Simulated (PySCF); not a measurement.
PySCF input (TPSSh/def2-TZVPD):

```python
from pyscf import gto, scf, dft

mol = gto.M(
    atom='''
    Ga    0.06898587    0.01230400    0.02072653
    H    -0.86655961   -1.41500440   -0.26921292
    H    -1.27200235    1.03358047   -0.37330959
    ''',
    basis='def2-tzvpd',
    charge=-1,
    spin=0,
    verbose=4,
)

mf = dft.RKS(mol, xc='tpssh').density_fit(auxbasis='def2-universal-jkfit')
mf.grids.level = 3
mf.conv_tol = 1e-9
mf.max_cycle = 100
mf.max_memory = 1500
mf.kernel()
if not mf.converged:
    mf = mf.newton()
    mf.kernel(mf.make_rdm1())
mf.analyze()
```

End of the output:

```
Extra cycle  E= -1926.00600323497  delta_E=    0  |g|= 2.51e-06  |ddm|= 1.56e-05
converged SCF energy = -1926.00600323497
**** SCF Summaries ****
Total Energy =                       -1926.006003234967693
Nuclear Repulsion Energy =              19.166300319754804
One-electron Energy =                -2730.967879980027192
Two-electron Energy =                  785.795576425304830
Two-electron Coulomb Energy =          861.666334253772561
DFT Exchange-Correlation Energy =      -75.870757828467703
HOMO-LUMO gap [eV] =                     2.515839766011550
**** MO energy ****
MO #1   energy= -372.042770554041  occ= 2
MO #2   energy= -45.4797813290744  occ= 2
MO #3   energy= -40.2048374594068  occ= 2
MO #4   energy= -40.2019792071083  occ= 2
MO #5   energy= -40.2013257520345  occ= 2
MO #6   energy= -5.18229888610732  occ= 2
MO #7   energy= -3.46661196919594  occ= 2
MO #8   energy= -3.45784521013148  occ= 2
MO #9   energy= -3.45556934546831  occ= 2
MO #10  energy= -0.530621421724511 occ= 2
MO #11  energy= -0.527933512920976 occ= 2
MO #12  energy= -0.525926290757756 occ= 2
MO #13  energy= -0.52152962537483  occ= 2
MO #14  energy= -0.518520676058759 occ= 2
MO #15  energy= -0.173753329211333 occ= 2
MO #16  energy= -0.0382263381348906 occ= 2
MO #17  energy= 0.0322638640020578 occ= 2
MO #18  energy= 0.124719270873374  occ= 0
MO #19  energy= 0.156553427915787  occ= 0
MO #20  energy= 0.193134673351257  occ= 0
MO #21  energy= 0.20874487108442   occ= 0
MO #22  energy= 0.214450553563727  occ= 0
MO #23  energy= 0.215487903266667  occ= 0
MO #24  energy= 0.215781189143246  occ= 0
MO #25  energy= 0.254662315303057  occ= 0
MO #26  energy= 0.268909989925591  occ= 0
MO #27  energy= 0.308753397350395  occ= 0
MO #28  energy= 0.318315977097361  occ= 0
MO #29  energy= 0.390376220319003  occ= 0
MO #30  energy= 0.39444476682352   occ= 0
MO #31  energy= 0.401956690391224  occ= 0
MO #32  energy= 0.4294762583107    occ= 0
MO #33  energy= 0.44367968189552   occ= 0
MO #34  energy= 0.464301855479336  occ= 0
MO #35  energy= 0.479958101934002  occ= 0
MO #36  energy= 0.490007275773024  occ= 0
MO #37  energy= 0.492969040003051  occ= 0
MO #38  energy= 0.5027868706728    occ= 0
MO #39  energy= 0.560019877634357  occ= 0
MO #40  energy= 0.662471394388793  occ= 0
MO #41  energy= 0.681825916987547  occ= 0
MO #42  energy= 0.72293775246993   occ= 0
MO #43  energy= 0.7262249693018    occ= 0
MO #44  energy= 1.09487968942119   occ= 0
MO #45  energy= 1.10124203757653   occ= 0
MO #46  energy= 1.10283840490372   occ= 0
MO #47  energy= 1.13228616170251   occ= 0
MO #48  energy= 1.15563416226313   occ= 0
MO #49  energy= 1.17299884090248   occ= 0
MO #50  energy= 1.19213564733379   occ= 0
MO #51  energy= 1.20268523847102   occ= 0
MO #52  energy= 1.20714889372652   occ= 0
MO #53  energy= 1.22746154768799   occ= 0
MO #54  energy= 1.31836084352355   occ= 0
MO #55  energy= 1.34664570991984   occ= 0
MO #56  energy= 1.97015340087576   occ= 0
MO #57  energy= 2.00334537739451   occ= 0
MO #58  energy= 2.0578415992426    occ= 0
MO #59  energy= 2.1112596825479    occ= 0
MO #60  energy= 2.34597351541235   occ= 0
MO #61  energy= 2.5067210276575    occ= 0
MO #62  energy= 2.56585234117139   occ= 0
MO #63  energy= 2.5881759982162    occ= 0
MO #64  energy= 2.59454735722059   occ= 0
MO #65  energy= 2.63766272580826   occ= 0
MO #66  energy= 2.67449979884478   occ= 0
MO #67  energy= 3.05907401276145   occ= 0
MO #68  energy= 3.09387289106394   occ= 0
MO #69  energy= 3.37414763299287   occ= 0
MO #70  energy= 3.71916289295227   occ= 0
MO #71  energy= 3.95592043370146   occ= 0
MO #72  energy= 4.72913921349964   occ= 0
 ** Mulliken pop on meta-lowdin orthogonal AOs  **
 ** Mulliken pop  **
pop of  0 Ga 1s           1.99998
pop of  0 Ga 2s           1.99968
pop of  0 Ga 3s           1.99896
pop of  0 Ga 4s           1.67550
pop of  0 Ga 5s           0.01133
pop of  0 Ga 6s           0.00258
pop of  0 Ga 7s           0.00127
pop of  0 Ga 2px          1.99996
pop of  0 Ga 2py          1.99996
pop of  0 Ga 2pz          1.99996
pop of  0 Ga 3px          1.99989
pop of  0 Ga 3py          1.99987
pop of  0 Ga 3pz          1.99984
pop of  0 Ga 4px          1.05120
pop of  0 Ga 4py          0.74046
pop of  0 Ga 4pz          0.09452
pop of  0 Ga 5px          0.01657
pop of  0 Ga 5py          0.00068
pop of  0 Ga 5pz          0.00155
pop of  0 Ga 6px          0.00282
pop of  0 Ga 6py          0.00041
pop of  0 Ga 6pz          0.00030
pop of  0 Ga 3dxy         1.99783
pop of  0 Ga 3dyz         1.99871
pop of  0 Ga 3dz^2        1.99848
pop of  0 Ga 3dxz         1.99872
pop of  0 Ga 3dx2-y2      1.99861
pop of  0 Ga 4dxy         0.00279
pop of  0 Ga 4dyz         0.00079
pop of  0 Ga 4dz^2        0.00237
pop of  0 Ga 4dxz         0.00117
pop of  0 Ga 4dx2-y2      0.00081
pop of  0 Ga 5dxy         0.00287
pop of  0 Ga 5dyz         0.00067
pop of  0 Ga 5dz^2        0.00451
pop of  0 Ga 5dxz         0.00160
pop of  0 Ga 5dx2-y2      0.00087
pop of  0 Ga 6dxy         0.00018
pop of  0 Ga 6dyz         0.00003
pop of  0 Ga 6dz^2        0.00044
pop of  0 Ga 6dxz         0.00009
pop of  0 Ga 6dx2-y2      0.00011
pop of  0 Ga 7dxy         0.00118
pop of  0 Ga 7dyz         0.00016
pop of  0 Ga 7dz^2        0.00105
pop of  0 Ga 7dxz         0.00024
pop of  0 Ga 7dx2-y2      0.00042
pop of  0 Ga 4f-3         0.00006
pop of  0 Ga 4f-2         0.00002
pop of  0 Ga 4f-1         0.00002
pop of  0 Ga 4f+0         0.00004
pop of  0 Ga 4f+1         0.00006
pop of  0 Ga 4f+2         0.00001
pop of  0 Ga 4f+3         0.00013
pop of  1 H 1s            1.18370
pop of  1 H 2s            0.00127
pop of  1 H 3s            0.00126
pop of  1 H 2px           0.00110
pop of  1 H 2py           0.00133
pop of  1 H 2pz           0.00017
pop of  1 H 3px           0.00178
pop of  1 H 3py           0.00307
pop of  1 H 3pz           0.00017
pop of  2 H 1s            1.18370
pop of  2 H 2s            0.00127
pop of  2 H 3s            0.00126
pop of  2 H 2px           0.00177
pop of  2 H 2py           0.00060
pop of  2 H 2pz           0.00022
pop of  2 H 3px           0.00329
pop of  2 H 3py           0.00145
pop of  2 H 3pz           0.00029
 ** Mulliken atomic charges  **
charge of    0Ga =     -0.61229
charge of    1H =     -0.19385
charge of    2H =     -0.19385

WARN: System has nonzero charge -1; the dipole moment is origin-dependent.
Location of origin: [0. 0. 0.]

Dipole moment(X, Y, Z, Debye):  0.63879,  0.11393,  0.19192
```
